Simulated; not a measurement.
Relaxation of [SeO(OH)]+ (start shape: bent 150). Method: PBE/def2-TZVP, restricted.

Input:
```yaml
crystal:
  periodic: [false, false, false]
  atoms:
    - { symbol: Se, position_ang: [0.6466, 0.0, -0.1609] }
    - { symbol: O, position_ang: [2.2524, 0.0, 0.2694] }
    - { symbol: O, position_ang: [-1.1377, 0.0, 0.3172] }
    - { symbol: H, position_ang: [-1.7612, 0.0, -0.4258] }
basis:
  gaussian: { orbitals: def2-TZVP }
hamiltonian:
  xc: pbe
total_charge: 1
magnetization:
  spin_polarized: false
relax:
  f_tol: 0.004
  max_steps: 150
  escape_saddle: false
```

Output:

```
[...]
integrals: 0.03 GiB planned
733 factors; their error is unknown
mean field: 0.27 GiB planned
mean field evaluation 1: about -69398.0839 eV, gradient 1.4e2 eV
mean field evaluation 2: about -69146.3405 eV, gradient 3.1e2 eV
mean field evaluation 4: about -69359.5473 eV, gradient 1.7e2 eV
mean field evaluation 8: about -69436.0575 eV, gradient 2.2e0 eV
mean field evaluation 16: about -69436.0336 eV, gradient 2.0e-3 eV
mean field -69436.03358290 eV, -2551.7271687376 hartree, gradient 1.1e-5 eV, S^2 0.000000; 0 other end points of the search recorded, 0 dependent functions left out
the calculation of the forces begins
reference -69436.03360937 eV, -2551.7271697104 hartree; 25, 25 occupied and 91, 91 virtual orbitals, 733 factors
relax step   1: F+E_penalty+E_count = -69436.03358290 eV  Δ(F+E_penalty+E_count) = +0.000e0 eV  max|allowed force component| = 2.647e0 eV/Å  Δτ_max = 0.0000 Å  (33 SCF iters, accepted)
these checks for a lower state are left out or cut short: starts, cluster_reference, orbital_swaps, neighbouring_geometries, increment
integrals: 0.03 GiB planned
733 factors; their error is unknown
mean field: 0.27 GiB planned
mean field -69436.94123726 eV, -2551.7605244202 hartree, gradient 8.6e-6 eV, S^2 0.000000; 0 other end points of the search recorded, 0 dependent functions left out
the calculation of the forces begins
reference -69436.94126371 eV, -2551.7605253921 hartree; 25, 25 occupied and 91, 91 virtual orbitals, 733 factors
relax step   2: F+E_penalty+E_count = -69436.94123726 eV  Δ(F+E_penalty+E_count) = -9.077e-1 eV  max|allowed force component| = 3.397e0 eV/Å  Δτ_max = 0.1950 Å  (38 SCF iters, accepted)
these checks for a lower state are left out or cut short: starts, cluster_reference, orbital_swaps, neighbouring_geometries, increment
integrals: 0.03 GiB planned
733 factors; their error is unknown
mean field: 0.27 GiB planned
mean field evaluation 32: about -69436.9717 eV, gradient 1.4e1 eV
mean field -69437.57554438 eV, -2551.7838347767 hartree, gradient 2.3e-5 eV, S^2 0.000000; 0 other end points of the search recorded, 0 dependent functions left out
the calculation of the forces begins
reference -69437.57557014 eV, -2551.7838357234 hartree; 25, 25 occupied and 91, 91 virtual orbitals, 733 factors
relax step   3: F+E_penalty+E_count = -69437.57554438 eV  Δ(F+E_penalty+E_count) = -6.343e-1 eV  max|allowed force component| = 2.437e0 eV/Å  Δτ_max = 0.1948 Å  (37 SCF iters, accepted)
these checks for a lower state are left out or cut short: starts, cluster_reference, orbital_swaps, neighbouring_geometries, increment
integrals: 0.03 GiB planned
733 factors; their error is unknown
mean field: 0.28 GiB planned
mean field -69437.79904653 eV, -2551.7920483294 hartree, gradient 1.8e-5 eV, S^2 0.000000; 0 other end points of the search recorded, 0 dependent functions left out
the calculation of the forces begins
reference -69437.79907218 eV, -2551.7920492719 hartree; 25, 25 occupied and 91, 91 virtual orbitals, 733 factors
relax step   4: F+E_penalty+E_count = -69437.79904653 eV  Δ(F+E_penalty+E_count) = -2.235e-1 eV  max|allowed force component| = 1.212e0 eV/Å  Δτ_max = 0.1701 Å  (38 SCF iters, accepted)
these checks for a lower state are left out or cut short: starts, cluster_reference, orbital_swaps, neighbouring_geometries, increment
integrals: 0.03 GiB planned
733 factors; their error is unknown
mean field: 0.28 GiB planned
mean field -69437.82694174 eV, -2551.7930734593 hartree, gradient 2.6e-5 eV, S^2 0.000000; 0 other end points of the search recorded, 0 dependent functions left out
the calculation of the forces begins
reference -69437.82696733 eV, -2551.7930743999 hartree; 25, 25 occupied and 91, 91 virtual orbitals, 733 factors
relax step   5: F+E_penalty+E_count = -69437.82694174 eV  Δ(F+E_penalty+E_count) = -2.790e-2 eV  max|allowed force component| = 7.017e-1 eV/Å  Δτ_max = 0.0444 Å  (32 SCF iters, accepted)
these checks for a lower state are left out or cut short: starts, cluster_reference, orbital_swaps, neighbouring_geometries, increment
integrals: 0.03 GiB planned
733 factors; their error is unknown
mean field: 0.28 GiB planned
mean field evaluation 64: about -69437.8403 eV, gradient 1.8e-5 eV
mean field -69437.84027953 eV, -2551.7935636140 hartree, gradient 1.8e-5 eV, S^2 0.000000; 0 other end points of the search recorded, 0 dependent functions left out
the calculation of the forces begins
reference -69437.84030515 eV, -2551.7935645556 hartree; 25, 25 occupied and 91, 91 virtual orbitals, 733 factors
relax step   6: F+E_penalty+E_count = -69437.84027953 eV  Δ(F+E_penalty+E_count) = -1.334e-2 eV  max|allowed force component| = 7.437e-2 eV/Å  Δτ_max = 0.0191 Å  (33 SCF iters, accepted)
these checks for a lower state are left out or cut short: starts, cluster_reference, orbital_swaps, neighbouring_geometries, increment
integrals: 0.03 GiB planned
733 factors; their error is unknown
mean field: 0.28 GiB planned
mean field -69437.84081741 eV, -2551.7935833807 hartree, gradient 2.2e-5 eV, S^2 0.000000; 0 other end points of the search recorded, 0 dependent functions left out
the calculation of the forces begins
reference -69437.84084304 eV, -2551.7935843229 hartree; 25, 25 occupied and 91, 91 virtual orbitals, 733 factors
relax step   7: F+E_penalty+E_count = -69437.84081741 eV  Δ(F+E_penalty+E_count) = -5.379e-4 eV  max|allowed force component| = 2.001e-2 eV/Å  Δτ_max = 0.0067 Å  (33 SCF iters, accepted)
these checks for a lower state are left out or cut short: starts, cluster_reference, orbital_swaps, neighbouring_geometries, increment
integrals: 0.03 GiB planned
733 factors; their error is unknown
mean field: 0.28 GiB planned
mean field -69437.84087047 eV, -2551.7935853306 hartree, gradient 2.2e-5 eV, S^2 0.000000; 0 other end points of the search recorded, 0 dependent functions left out
the calculation of the forces begins
reference -69437.84089611 eV, -2551.7935862731 hartree; 25, 25 occupied and 91, 91 virtual orbitals, 733 factors
relax step   8: F+E_penalty+E_count = -69437.84087047 eV  Δ(F+E_penalty+E_count) = -5.306e-5 eV  max|allowed force component| = 4.042e-3 eV/Å  Δτ_max = 0.0030 Å  (33 SCF iters, accepted)
these checks for a lower state are left out or cut short: starts, cluster_reference, orbital_swaps, neighbouring_geometries, increment
integrals: 0.03 GiB planned
733 factors; their error is unknown
mean field: 0.28 GiB planned
mean field -69437.84087083 eV, -2551.7935853441 hartree, gradient 2.2e-5 eV, S^2 0.000000; 0 other end points of the search recorded, 0 dependent functions left out
the calculation of the forces begins
reference -69437.84089648 eV, -2551.7935862866 hartree; 25, 25 occupied and 91, 91 virtual orbitals, 733 factors
relax step   9: F+E_penalty+E_count = -69437.84087083 eV  Δ(F+E_penalty+E_count) = -3.680e-7 eV  max|allowed force component| = 1.713e-3 eV/Å  Δτ_max = 0.0002 Å  (34 SCF iters, accepted)
integrals: 0.03 GiB planned
733 factors; their error is unknown
mean field: 0.28 GiB planned
mean field evaluation 96: about -69437.8409 eV, gradient 2.2e-5 eV
mean field -69437.84087083 eV, -2551.7935853441 hartree, gradient 2.2e-5 eV, S^2 0.000000; 1 other end points of the search recorded, 0 dependent functions left out
the calculation of the forces begins
reference -69437.84089648 eV, -2551.7935862866 hartree; 25, 25 occupied and 91, 91 virtual orbitals, 733 factors
Total energy: -69437.84089648 eV, -2551.7935862866 hartree
Atom 0 at     0.657857     0.000000    -0.596794 Å, force     0.001713     0.000000     0.000265 eV/Å
Atom 1 at     1.799545    -0.000000     0.509517 Å, force    -0.000779    -0.000000    -0.000789 eV/Å
Atom 2 at    -0.818690     0.000000     0.322556 Å, force    -0.000705    -0.000000     0.000625 eV/Å
Atom 3 at    -1.638612    -0.000000    -0.235380 Å, force    -0.000229    -0.000000    -0.000100 eV/Å
Dipole moment:    -0.587360     0.000000    -0.571504 e Å
```

Vibrations at the relaxed geometry, end of the output:

```
these checks for a lower state are left out or cut short: stability, starts, cluster_reference, orbital_swaps, neighbouring_geometries, increment
integrals: 0.03 GiB planned
733 factors; their error is unknown
mean field: 0.28 GiB planned
mean field -69437.84082944 eV, -2551.7935838229 hartree, gradient 2.8e-6 eV, S^2 0.000000; 0 other end points of the search recorded, 0 dependent functions left out
the calculation of the forces begins
reference -69437.84085515 eV, -2551.7935847678 hartree; 25, 25 occupied and 91, 91 virtual orbitals, 733 factors
Total energy: -69437.84087978 eV, -2551.7935856728 hartree
Atom 0 at     0.657857     0.000000    -0.596794 Å, force     0.001711    -0.000000    -0.000186 eV/Å
Atom 1 at     1.799545     0.000000     0.509517 Å, force    -0.000682     0.000000    -0.000524 eV/Å
Atom 2 at    -0.818690     0.000000     0.322556 Å, force    -0.000794     0.000000     0.000805 eV/Å
Atom 3 at    -1.638612     0.000000    -0.235380 Å, force    -0.000234    -0.000000    -0.000094 eV/Å
Dipole moment:    -0.587359    -0.000000    -0.571503 e Å
Vibrations: 327.92 501.97 718.23 941.48 1040.36 3498.24 cm⁻¹, zero-point energy 0.435693 eV
```

Outcome: the intended bonds are there, in a shape that is bent, 104°; minimum. Another start of this set ends 10.28 kJ/mol lower at this level (bent, 111°; that end against this one: another conformation, H–O–Se–O torsions 0° against 180°; Cs). Bonds are judged by distance (1.2 times the sum of covalent radii, 1.32 for bridging hydrogen, 1.5 where pieces are held stiffly; atoms across a flat four-ring of two O, N, S or halogen bridges, and doubly bridged s-block atoms, are not joined).
